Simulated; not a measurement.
Harmonic frequencies (cm⁻¹) at PBE0-D4/def2-TZVP from the program: 50, 54, 123, 188, 208, 220, 231, 328, 385, 431, 463, 606, 653, 657, 698, 733, 761, 804, 1222, 1438, 1442, 1969, 1970, 3045, 3123, 3140, 3930.

Each molecule was computed in one conformer, which needn't be the lowest.

Which molecule is it?
A. `C=[C](N)[AlH2]`
B. `FBN[CH2][SnH3]`
C. `B[CH2][AlH][OH]`
D. `[CH3][Al]([OH])[Se][GaH2]`

D.

Wall-clock times of runs on species here: PBE0-D4/def2-TZVP vibrational analysis (4 runs), 1.9 to 3.5 min each. They ran on 2 to 4 threads of various AMD EPYC and Arm Neoverse processors (where recorded), plus one NVIDIA H100 GPU for one of the runs. Some shared hosts and GPUs; development build.
